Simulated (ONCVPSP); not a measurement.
## Pseudopotentials across the periodic table

Generated with ld1.x 7.5 (TM, RRKJ, ultrasoft, PAW), atompaw 4.2 or ONCVPSP 4.0.1. The cutoff is in Ry: for ld1.x and atompaw files where the sum of valence levels is converged to 10 mRy in a Bessel basis, for ONCV files where the hardest occupied wave has 1 mHa per electron of residual kinetic energy. The error is the largest all-electron minus pseudo excitation energy over each file’s own test configurations (ionisations up to +4, promotions, holes and added fractions of an electron), all of which were solved. The labels leave out finer settings (local radius, basis sizes, second energies), which also bear on the numbers. Spin-polarised tests are not counted. The rows are a selection from randomly drawn settings: files with unsolved tests, undetermined cutoffs or missed reference levels are left out.

A true bound ghost makes a file unfit for plane-wave use even where its test errors are small: the radial tests pick states by their node count and pass the ghost by.

| element | potential | cutoff (Ry) | largest error (meV) | bound ghosts |
| --- | --- | --- | --- | --- |
| C | ONCV, PBE, scalar-relativistic, rc 1.35/2.10 (sp), local smoothed, core correction no, reference 2s2 2p2, qcut 4.6/6.7, projectors 2/2 | 50 | +659 | none |
| P | ONCV, PBEsol, non-relativistic, rc 1.45/1.55 (sp), local smoothed, core correction yes, reference 3s2 3p2, qcut 5.4/4.3, projectors 1/1 | 22 | -60 | none |
| As | ONCV, PBE, fully relativistic, rc 1.70/1.55 (sp), local smoothed, core correction yes, reference 4s2 4p1, qcut 4.1/5.1, projectors 3/2 | 29 | -7.7 | none |
| Pd | ONCV, PBEsol, scalar-relativistic, rc 1.55/1.10/1.25 (spd), local smoothed, core correction yes, reference 4s2 4p6 4d9 5s1, qcut 8.7/5.9/8.9, projectors 3/2/2 | 293 | -199 | none |
| Po | ONCV, revPBE, scalar-relativistic, rc 1.35/1.30/1.70 (spd), local smoothed, core correction yes, reference 5s2 5p6 5d10 6s1.75 6p4.25, qcut 7.6/12.5/10.4, projectors 2/2/2 | 116 | -36 | none |

Task: Fill in the row for U: ONCV, PBE, scalar-relativistic, rc 2.35/2.00/3.65/1.30 (spdf), local smoothed, core correction yes, reference 5f2 6s2 6p6 6d2 7s2, qcut 6.5/4.6/3.8/7.6, projectors 2/3/2/2.

Result: cutoff 228 Ry, largest error -186 meV, bound ghosts: s.

Task: Fill in the row for Ne: ONCV, LDA (Perdew-Wang 92), scalar-relativistic, rc 0.75/1.45 (sp), local smoothed, core correction yes, reference 2s2 2p6, qcut 7.9/9.3, projectors 2/2.

Result: cutoff 364 Ry, largest error +4680 meV, bound ghosts: none.

Task: Fill in the row for Sr: ONCV, revPBE, scalar-relativistic, rc 2.15/2.05/2.00 (spd), local smoothed, core correction yes, reference 4s2 4p6 5s2, qcut 6.7/6.7/4.1, projectors 2/1/2.

Result: cutoff 28 Ry, largest error +9.3 meV, bound ghosts: none.

Run times: 8 timed runs behind this needed 1.8 to 11 s of wall time each (median 3.7 s), on one thread (processor not recorded).
